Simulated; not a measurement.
Correlation energies from several functionals, in hartree. Species: Og [Rn] 5f14 6d10 7s2 7p6; Ba [Xe] 6s2; Co4+ [Ar] 3d5. Calculated with a radial shooting solver on a logarithmic mesh with Libxc functionals: non-relativistic Kohn-Sham, r2SCAN, spin-polarised, spherical densities, point nucleus; meta-GGA in the generalised Kohn-Sham scheme. Every spin shell is full or empty, so the densities are truly spherical. Functionals are evaluated on that one density, not self-consistently.

| functional | Og | Ba | Co4+ |
|---|---|---|---|
| PW92 | -12.885 | -5.3547 | -2.0656 |
| Wigner | -6.4050 | -2.9688 | -1.1436 |
| Chachiyo | -12.760 | -5.2865 | -2.0262 |
| PBE | -7.8600 | -3.0097 | -1.0450 |
| P86 | -8.7862 | -3.4227 | -1.1857 |
| OP (B88) | -6.4969 | -2.7445 | -1.0382 |
| TPSS | -7.8543 | -3.0124 | -1.0495 |
| SCAN | -7.9012 | -3.0121 | -1.0328 |
| B95 | -9.8526 | -3.6869 | -1.2580 |

Time and hardware: 3 timed runs behind this took 0.23 to 0.54 s of wall time each, on one thread (processor not recorded).
